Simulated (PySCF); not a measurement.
Excitations are Tamm–Dancoff values on a coarser integration grid. The basis has no diffuse functions, so Rydberg states are missing or too high.

Z-matrix (Å, degrees):
```
In
N 1 2.0494
C 2 1.4439 1 121.73
H 3 1.1012 2 111.21 1 -19.91
H 3 1.1107 4 107.00 2 121.48
H 3 1.1132 4 107.51 5 113.91
C 2 1.4439 3 113.47 4 177.54
H 7 1.1012 2 111.36 3 -179.09
H 7 1.1109 8 107.16 2 -121.95
H 7 1.1129 8 107.22 9 -113.86
N 1 2.0495 2 119.55 3 -5.20
C 11 1.4439 1 122.35 2 -37.90
H 12 1.1012 11 111.36 1 18.50
H 12 1.1109 13 107.16 11 -121.95
H 12 1.1129 13 107.22 14 -113.86
C 11 1.4439 12 113.46 13 -179.10
H 16 1.1012 11 111.21 12 177.56
H 16 1.1107 17 107.00 11 121.48
H 16 1.1132 17 107.51 18 113.91
N 1 2.0496 2 119.56 3 161.24
C 20 1.4439 1 121.73 2 -5.32
H 21 1.1012 20 111.21 1 -20.03
H 21 1.1107 22 107.00 20 121.47
H 21 1.1133 22 107.51 23 113.91
C 20 1.4439 21 113.46 22 177.53
H 25 1.1012 20 111.35 21 -179.08
H 25 1.1109 26 107.15 20 -121.95
H 25 1.1129 26 107.22 27 -113.86
```
Charge 0, multiplicity 1.

Estimate the S1 oscillator strength, dipole moment, LUMO, T1 excitation (TDA), S1–T1 gap (TDA), S1 excitation (TDA), brightest of the four lowest singlets (TDA) and HOMO–LUMO gap that PBE-D3(BJ)/def2-TZVP // B3LYP-D3(BJ)/def2-SVP (PySCF) returns for this input.


| Quantity | Value |
|---|---|
| S1 oscillator strength | 0.028 |
| dipole moment | 0.52 D |
| LUMO | -1.76 eV |
| T1 excitation (TDA) | 2.47 eV |
| S1–T1 gap (TDA) | 0.42 eV |
| S1 excitation (TDA) | 2.89 eV |
| brightest of the four lowest singlets (TDA) | 3.87 eV |
| HOMO–LUMO gap | 2.65 eV |
